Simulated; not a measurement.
Correlation energies from several functionals, in hartree. Species: Si3+ [Ne] 3s1; Se+ [Ar] 3d10 4s2 4p3; Tc [Kr] 4d5 5s2; In48+ 1s1; Rb [Kr] 5s1. Calculated with a radial shooting solver on a logarithmic mesh with Libxc functionals: non-relativistic Kohn-Sham, r2SCAN, spin-polarised, spherical densities, point nucleus; meta-GGA in the generalised Kohn-Sham scheme. Every spin shell is full or empty, so the densities are truly spherical. Functionals are evaluated on that one density, not self-consistently.

functional	Si3+	Se+	Tc	In48+	Rb
PW92	-0.90839	-2.9858	-3.9358	-0.072824	-3.3448
PZ	-0.90536	-2.9799	-3.9280	-0.073765	-3.3428
Chachiyo	-0.89279	-2.9404	-3.8766	-0.072641	-3.2971
PBEsol	-0.47480	-1.8173	-2.4438	-0.0086154	-2.0558
LYP	-0.45491	-1.5824	-2.0766	0	-1.7821
P86	-0.45357	-1.8053	-2.4445	-0.058377	-2.0503
PW91	-0.44607	-1.7252	-2.3255	-0.011815	-1.9521
OP (B88)	-0.44275	-1.5221	-2.0015	0	-1.7201
revTPSS	-0.41192	-1.6150	-2.1785	0	-1.8292
r2SCAN	-0.40157	-1.6046	-2.1743	0	-1.8112

Run times: 5 timed runs behind this took 0.05 to 0.28 s of wall time each (median 0.19 s), on one thread (processor not recorded).
